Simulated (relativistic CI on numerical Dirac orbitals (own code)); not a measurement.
Bk²¹⁺: computed level list

These numbers are calculated, not measured: Dirac-Coulomb-Breit CI, KLI orbitals optimised for each configuration, a model potential for QED, unscaled Slater integrals (own radial code, finite nucleus).

Configurations in the expansion (outside the closed core [Kr] 4d10): 4f14.5s2.5p6.5d8, 4f14.5s2.5p6.5d7.5f, 4f14.5s2.5p5.5d9, 4f14.5s2.5p6.5d7.6s, 4f14.5s2.5p6.5d7.5g, 4f14.5s.5p6.5d9, 4f14.5s2.5p5.5d8.5f, 4f14.5s2.5p6.5d7.6p, 4f14.5s2.5p6.5d6.5f.6s, 4f14.5s2.5p6.5d6.6s.6p, 4f14.5s2.5p6.5d7.6d, 4f14.5s2.5p5.5d8.5g, 4f14.5s.5p6.5d8.5f, 4f14.5s2.5p5.5d8.6s, 4f14.5s2.5p6.5d7.6f, 4f14.5s2.5p6.5d7.7p, 4f14.5s2.5p6.5d7.7f, 4f14.5s2.5p6.5d7.8p, 4f13.5s2.5p6.5d9, 4f14.5s2.5p5.5d8.7s, 4f14.5s2.5p6.5d6.6s2, 4f14.5s2.5p6.5d5.5f.6s2, 4f14.5s2.5p6.5d5.5g.6s2, 4f14.5s2.5p5.5d6.5f.6s2, 4f14.5p6.5d10, 4f14.5p5.5d10.5f, 4f14.5p6.5d9.6s, 4f14.5p5.5d10.6s, 4f14.5p5.5d9.5f.6s. Double excitations out of closed p, d and f shells are left out; levels of such configurations are missing from the list, as are those of other unlisted configurations, and high levels can miss mixing partners. These lack a partner that the ground configuration has and come out too high: 4f14.5s2.5p5.5d8.5g, 4f14.5s2.5p5.5d8.7s.

The lowest level is 4f14.5s2.5p6.5d8 3F_4, with 87 % of that term; Hund's rules for 4f14.5s2.5p6.5d8 give 3F with J = 4, in agreement.

| No. | Configuration | Term | J | E (cm⁻¹) | % | Landé g | Lifetime (s) | jj configuration (%) |
| --- | --- | --- | --- | --- | --- | --- | --- | --- |
| 1 | 4f14.5s2.5p6.5d8 | 3F | 4 | 0 | 87 | 1.217 |  | 5d5/2^4 (98) |
| 2 | 4f14.5s2.5p6.5d8 | 1D | 2 | 17854 | 48 | 1.176 | 8.51e+01 | 5d5/2^4 (99) |
| 3 | 4f14.5s2.5p6.5d8 | 3P | 0 | 59759 | 56 |  | 2.73e-01 | 5d5/2^4 (97) |
| 4 | 4f14.5s2.5p6.5d8 | 3F | 3 | 107257 | 99 | 1.081 | 3.37e-05 | 5d3/2^3 5d5/2^5 (99) |
| 5 | 4f14.5s2.5p6.5d8 | 3P | 2 | 125376 | 50 | 1.142 | 5.90e-05 | 5d3/2^3 5d5/2^5 (98) |
| 6 | 4f14.5s2.5p6.5d8 | 3P | 1 | 133281 | 99 | 1.499 | 5.42e-05 | 5d3/2^3 5d5/2^5 (99) |
| 7 | 4f14.5s2.5p6.5d8 | 1G | 4 | 136896 | 87 | 1.029 | 1.06e-04 | 5d3/2^3 5d5/2^5 (98) |
| 8 | 4f14.5s2.5p6.5d8 | 3F | 2 | 229609 | 57 | 0.843 | 2.02e-05 | 5d3/2^2 5d5/2^6 (98) |
| 9 | 4f14.5s2.5p6.5d8 | 1S | 0 | 282935 | 57 |  | 1.27e-05 | 5d3/2^2 5d5/2^6 (97) |
| 10 | 4f14.5s2.5p6.5d7.6s | 5F | 5 | 1004564 | 64 | 1.319 | 3.62e-07 | 5d5/2^3 6s (97) |
| 11 | 4f14.5s2.5p6.5d7.6s | 3F | 4 | 1020799 | 43 | 1.154 | 5.67e-08 | 5d5/2^3 6s (98) |
| 12 | 4f14.5s2.5p5.5d9 | 1D° | 2 | 1032822 | 41 | 1.169 | 1.32e-10 | 5p3/2^3 5d5/2^5 (77) |
| 13 | 4f14.5s2.5p6.5d7.6s | 3P | 2 | 1034636 | 51 | 1.438 | 1.21e-07 | 5d5/2^3 6s (98) |
| 14 | 4f14.5s2.5p5.5d9 | 3F° | 4 | 1034648 | 86 | 1.248 | 2.43e-10 | 5p3/2^3 5d5/2^5 (86) |
| 15 | 4f14.5s2.5p5.5d9 | 3D° | 3 | 1039810 | 48 | 1.288 | 1.13e-10 | 5p3/2^3 5d5/2^5 (58) |
| 16 | 4f14.5s2.5p6.5d7.6s | 3P | 1 | 1040683 | 30 | 0.992 | 7.26e-08 | 5d5/2^3 6s (98) |
| 17 | 4f14.5s2.5p6.5d7.6s | 3D | 3 | 1046082 | 48 | 1.379 | 1.50e-07 | 5d5/2^3 6s (95) |
| 18 | 4f14.5s2.5p6.5d7.6s | 1D | 2 | 1055663 | 27 | 1.094 | 6.54e-08 | 5d5/2^3 6s (95) |
| 19 | 4f14.5s2.5p6.5d7.5f | 3G° | 4 | 1070278 | 27 | 1.136 | 1.37e-09 | 5d5/2^3 5f5/2 (94) |
| 20 | 4f14.5s2.5p6.5d7.5f | 5G° | 5 | 1071041 | 39 | 1.209 | 1.04e-09 | 5d5/2^3 5f5/2 (82) |
| 21 | 4f14.5s2.5p6.5d7.5f | 5G° | 6 | 1080402 | 43 | 1.225 | 9.93e-05 | 5d5/2^3 5f5/2 (56) |
| 22 | 4f14.5s2.5p6.5d7.5f | 5P° | 2 | 1080618 | 26 | 1.634 | 6.31e-09 | 5d5/2^3 5f5/2 (89) |
| 23 | 4f14.5s2.5p6.5d7.5f | 3D° | 1 | 1081047 | 28 | 0.970 | 2.31e-10 | 5d5/2^3 5f5/2 (53) |
| 24 | 4f14.5s2.5p6.5d7.5f | 3F° | 3 | 1087579 | 26 | 1.143 | 3.27e-10 | 5d5/2^3 5f5/2 (65) |
| 25 | 4f14.5s2.5p6.5d7.5f | 3F° | 2 | 1088611 | 46 | 0.859 | 1.04e-09 | 5d5/2^3 5f5/2 (88) |
| 26 | 4f14.5s2.5p6.5d7.5f | 3I° | 7 | 1089354 | 28 | 1.132 | 1.42e-01 | 5d5/2^3 5f5/2 (84) |
| 27 | 4f14.5s2.5p6.5d7.5f | 3G° | 4 | 1097324 | 30 | 1.085 | 3.53e-10 | 5d5/2^3 5f5/2 (85) |
| 28 | 4f14.5s2.5p6.5d7.5f | 5I° | 8 | 1101139 | 60 | 1.191 | 4.51e-02 | 5d5/2^3 5f7/2 (98) |
| 29 | 4f14.5s2.5p6.5d7.5f | 3H° | 6 | 1101980 | 41 | 1.109 | 6.82e-05 | 5d5/2^3 5f7/2 (57) |
| 30 | 4f14.5s2.5p6.5d7.5f | 3F° | 3 | 1102104 | 37 | 1.076 | 3.89e-10 | 5d5/2^3 5f5/2 (82) |
| 31 | 4f14.5s2.5p6.5d7.5f | 3D° | 2 | 1111123 | 36 | 1.128 | 7.46e-10 | 5d5/2^3 5f7/2 (88) |
| 32 | 4f14.5s2.5p6.5d7.5f | 3I° | 7 | 1111208 | 39 | 1.158 | 2.22e-03 | 5d5/2^3 5f7/2 (82) |
| 33 | 4f14.5s2.5p6.5d7.5f | 3D° | 1 | 1111516 | 39 | 0.833 | 9.13e-11 | 5d5/2^3 5f5/2 (48) |
| 34 | 4f14.5s2.5p6.5d7.6s | 5F | 4 | 1111565 | 74 | 1.288 | 1.38e-07 | 5d3/2^3 5d5/2^4 6s (97) |
| 35 | 4f14.5s2.5p6.5d7.5f | 3P° | 0 | 1114243 | 50 |  | 5.81e-09 | 5d5/2^3 5f5/2 (93) |
| 36 | 4f14.5s2.5p6.5d7.5f | 3G° | 5 | 1115560 | 39 | 1.194 | 1.45e-08 | 5d5/2^3 5f7/2 (72) |
| 37 | 4f14.5s2.5p6.5d7.6s | 5F | 3 | 1119528 | 48 | 1.189 | 1.12e-07 | 5d3/2^3 5d5/2^4 6s (97) |
| 38 | 4f14.5s2.5p6.5d7.5f | 3F° | 3 | 1122531 | 29 | 1.178 | 6.63e-11 | 5d5/2^3 5f5/2 (67) |
| 39 | 4f14.5s2.5p6.5d7.5f | 3F° | 4 | 1125966 | 31 | 1.174 | 1.68e-09 | 5d5/2^3 5f7/2 (54) |
| 40 | 4f14.5s2.5p6.5d7.6s | 3G | 5 | 1128538 | 33 | 1.198 | 1.20e-07 | 5d3/2^3 5d5/2^4 6s (96) |
| 41 | 4f14.5s2.5p6.5d7.5f | 3D° | 2 | 1129917 | 30 | 1.127 | 7.56e-11 | 5d5/2^3 5f5/2 (59) |
| 42 | 4f14.5s2.5p6.5d7.5f | 3P° | 1 | 1129955 | 37 | 1.304 | 1.29e-10 | 5d5/2^3 5f5/2 (70) |
| 43 | 4f14.5s2.5p6.5d7.6s | 5P | 1 | 1132712 | 32 | 1.227 | 2.05e-07 | 5d3/2^3 5d5/2^4 6s (98) |
| 44 | 4f14.5s2.5p6.5d7.5f | 3F° | 3 | 1133886 | 19 | 1.200 | 2.47e-11 | 5d5/2^3 5f7/2 (40) |
| 45 | 4f14.5s2.5p6.5d7.6s | 5P | 3 | 1135382 | 46 | 1.374 | 8.10e-08 | 5d3/2^3 5d5/2^4 6s (98) |
| 46 | 4f14.5s2.5p6.5d7.6s | 5P | 2 | 1135643 | 30 | 1.259 | 7.76e-08 | 5d3/2^3 5d5/2^4 6s (97) |
| 47 | 4f14.5s2.5p6.5d7.5f | 3H° | 5 | 1137041 | 32 | 1.051 | 4.09e-09 | 5d5/2^3 5f5/2 (69) |
| 48 | 4f14.5s2.5p6.5d7.6s | 3F | 4 | 1138064 | 37 | 1.035 | 5.80e-08 | 5d3/2^3 5d5/2^4 6s (99) |
| 49 | 4f14.5s2.5p5.5d9 | 3D° | 2 | 1141247 | 36 | 1.094 | 1.38e-10 | 5p3/2^3 5d3/2^3 5d5/2^6 (62) |
| 50 | 4f14.5s2.5p6.5d7.5f | 3F° | 4 | 1142909 | 23 | 1.069 | 2.29e-10 | 5d5/2^3 5f7/2 (49) |
| 51 | 4f14.5s2.5p6.5d7.6s | 3P | 1 | 1145398 | 42 | 1.387 | 5.41e-08 | 5d3/2^3 5d5/2^4 6s (97) |
| 52 | 4f14.5s2.5p6.5d7.5f | 3H° | 6 | 1145804 | 44 | 1.191 | 4.14e-06 | 5d5/2^3 5f7/2 (93) |
| 53 | 4f14.5s2.5p6.5d7.6s | 3H | 6 | 1146890 | 100 | 1.165 | 9.56e-08 | 5d3/2^3 5d5/2^4 6s (100) |
| 54 | 4f14.5s2.5p6.5d7.6s | 3P | 2 | 1149106 | 50 | 1.296 | 4.09e-08 | 5d3/2^3 5d5/2^4 6s (94) |
| 55 | 4f14.5s2.5p6.5d7.5f | 3F° | 4 | 1150785 | 29 | 1.181 | 1.68e-11 | 5d5/2^3 5f7/2 (55) |
| 56 | 4f14.5s2.5p6.5d7.6s | 3P | 0 | 1151059 | 100 |  | 5.15e-08 | 5d3/2^3 5d5/2^4 6s (100) |
| 57 | 4f14.5s2.5p6.5d7.5f | 5H° | 5 | 1152870 | 26 | 1.105 | 1.31e-11 | 5d5/2^3 5f7/2 (43) |
| 58 | 4f14.5s2.5p5.5d9 | 3D° | 1 | 1155395 | 29 | 0.940 | 1.49e-10 | 5p3/2^3 5d3/2^3 5d5/2^6 (57) |
| 59 | 4f14.5s2.5p6.5d7.6s | 1H | 5 | 1155517 | 58 | 1.017 | 6.16e-08 | 5d3/2^3 5d5/2^4 6s (99) |
| 60 | 4f14.5s2.5p6.5d7.5f | 3F° | 4 | 1156989 | 24 | 1.119 | 7.03e-11 | 5d5/2^3 5f7/2 (71) |
| 61 | 4f14.5s2.5p6.5d7.5f | 3P° | 1 | 1158701 | 30 | 1.447 | 1.72e-11 | 5d5/2^3 5f7/2 (61) |
| 62 | 4f14.5s2.5p5.5d9 | 3P° | 0 | 1158937 | 68 |  | 1.59e-10 | 5p3/2^3 5d3/2^3 5d5/2^6 (68) |
| 63 | 4f14.5s2.5p6.5d7.5f | 3P° | 2 | 1160037 | 23 | 1.181 | 1.41e-10 | 5d5/2^3 5f7/2 (80) |
| 64 | 4f14.5s2.5p6.5d7.6s | 3F | 4 | 1161833 | 53 | 1.142 | 6.99e-08 | 5d3/2^3 5d5/2^4 6s (98) |
| 65 | 4f14.5s2.5p6.5d7.6s | 3F | 3 | 1162347 | 45 | 0.959 | 9.05e-08 | 5d3/2^3 5d5/2^4 6s (96) |
| 66 | 4f14.5s2.5p6.5d7.5f | 3D° | 2 | 1163710 | 26 | 1.047 | 2.55e-11 | 5d5/2^3 5f7/2 (40) |
| 67 | 4f14.5s2.5p6.5d7.5f | 5G° | 3 | 1166400 | 47 | 0.977 | 1.30e-09 | 5d3/2^3 5d5/2^4 5f5/2 (88) |
| 68 | 4f14.5s2.5p6.5d7.5f | 3D° | 3 | 1168364 | 19 | 1.092 | 5.66e-11 | 5d5/2^3 5f7/2 (50) |
| 69 | 4f14.5s2.5p6.5d7.5f | 3G° | 5 | 1171026 | 38 | 1.159 | 1.59e-09 | 5d5/2^3 5f7/2 (87) |
| 70 | 4f14.5s2.5p6.5d7.6s | 3F | 2 | 1171900 | 66 | 0.824 | 7.21e-08 | 5d3/2^3 5d5/2^4 6s (98) |

Energies count from the lowest computed level; ° marks odd parity; lifetimes are radiative, by E1, M1, E2, M2, E3 decay to levels of this space only. Filled j subshells are mostly left out of the jj labels.

The mean weight of the leading LS term, summed over parents, in these 70 levels is 45 %, and that of the leading jj configuration (from the same eigenvectors) 82 %, so jj coupling describes them better and the LS labels are nominal.

At this charge energies of transitions that change n are usually good to better than 1 %, and those within a shell (Δn = 0) to a few per cent. Terms inside the open d or f shell come out 10 to 20 % too wide with unscaled integrals.

LS names give the leading component of a level, which can be under half, so a name can repeat, a term be missing and a line seem to break the LS rules.

The run behind this took 12 s (wall time) on one thread of AMD EPYC 7R43 (Zen 3). The host was shared with other jobs.
